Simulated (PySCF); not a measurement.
C2H8GeO, SMILES [GeH]([OH])([CH3])[CH3].

Geometry: B3LYP-D3(BJ)/def2-SVP. The values are those of a single conformer.

Two levels are set side by side: TDA-PBE/def2-SVPD (PySCF) and TDA-ωB97X/def2-SVPD (PySCF). Vertical, same geometry. The lowest singlet is HOMO→LUMO 98 % with PBE and HOMO→LUMO 61 %, HOMO→LUMO+1 25 % with the other functional; states are paired by order. Differences are taken from unrounded values.

```tsv
quantity	TDA-ωB97X	TDA-PBE	TDA-PBE minus TDA-ωB97X
lowest singlet excitation (eV)	7.27	6.07	-1.20
lowest triplet excitation (TDA) (eV)	6.93	5.81	-1.12
first bright state (f over 0.05) (eV)	8.26	7.83	-0.43
its oscillator strength	0.06	0.05	-0.01
```

A lower first singlet is the usual sign of a functional without exact exchange. Differences between two approximate levels are no errors against the true value.

Rough cost on one machine, each run with all the roots and properties that it gave: TDA-ωB97X against TDA-PBE about 4 times.
